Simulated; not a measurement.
Results of a calculation; reference values are marked as such.
All-electron atom: the nobelium ion No+ in [Rn] 5f14 7s1.

Level of theory: Dirac Kohn-Sham, PBE, spin-unpolarised, spherical densities, finite nucleus; Fermi nuclear charge, rms radius 5.9 fm (estimated from 0.836 A^(1/3) + 0.57 fm) (a radial shooting solver on a logarithmic mesh with Libxc functionals).

Energy parts (hartree):
| part | energy |
|---|---|
| total | -36759.4625 |
| kinetic | 48009.8939 |
| electron-nucleus | -97677.0855 |
| Hartree | 13490.8772 |
| exchange-correlation | -583.1481 |

Orbitals (lengths in bohr, moments of r in powers of bohr; r(max) is where P^2 peaks; r(90%) holds 90 % of the orbital's charge):
orbital,occ.,eigenvalue (hartree),<r^2>,r(90%),r(max),<r>
1s1/2,2,-5493.086,0.0001930,0.0218,0.006636,0.01162
2s1/2,2,-1068.749,0.002789,0.0764,0.04114,0.04784
2p1/2,2,-1036.192,0.001866,0.0654,0.02831,0.03804
2p3/2,4,-797.8336,0.003019,0.0810,0.03864,0.04974
3s1/2,2,-278.3795,0.01816,0.186,0.1170,0.1253
3p1/2,2,-263.0377,0.01609,0.178,0.1074,0.1169
3p3/2,4,-206.6558,0.02209,0.207,0.1276,0.1377
3d3/2,4,-182.5462,0.01635,0.184,0.09730,0.1180
3d5/2,6,-171.8874,0.01792,0.191,0.1025,0.1240
4s1/2,2,-75.04211,0.08252,0.387,0.2592,0.2700
4p1/2,2,-67.81765,0.08109,0.387,0.2540,0.2666
4p3/2,4,-52.37696,0.1064,0.441,0.2920,0.3060
4d3/2,4,-41.00067,0.1031,0.442,0.2784,0.2991
4d5/2,6,-38.29231,0.1107,0.457,0.2888,0.3103
4f5/2,6,-23.30103,0.09900,0.448,0.2400,0.2921
4f7/2,8,-22.53980,0.1025,0.455,0.2445,0.2974
5s1/2,2,-17.49616,0.3341,0.770,0.5250,0.5464
5p1/2,2,-14.46529,0.3541,0.797,0.5344,0.5612
5p3/2,4,-10.40158,0.4656,0.915,0.6094,0.6439
5d3/2,4,-5.97235,0.5581,1.02,0.6422,0.7008
5d5/2,6,-5.37631,0.6038,1.06,0.6655,0.7289
5f5/2,6,-0.51266,1.329,1.67,0.7776,1.035
5f7/2,8,-0.42685,1.465,1.75,0.7950,1.080
6s1/2,2,-2.58198,1.639,1.73,1.100,1.210
6p1/2,2,-1.67657,2.051,1.95,1.189,1.348
6p3/2,4,-1.07040,3.074,2.41,1.418,1.647
7s1/2,1,-0.35954,13.16,4.99,2.944,3.419

The highest occupied level is 7s1/2 at -9.784 eV. The electron density at the nucleus is 1.449e+07 e/bohr^3. The density falls to 0.001 e/bohr^3 at r = 4.30 bohr.

Run time: the calculation behind this took 0.17 s of wall time on one thread (processor not recorded).
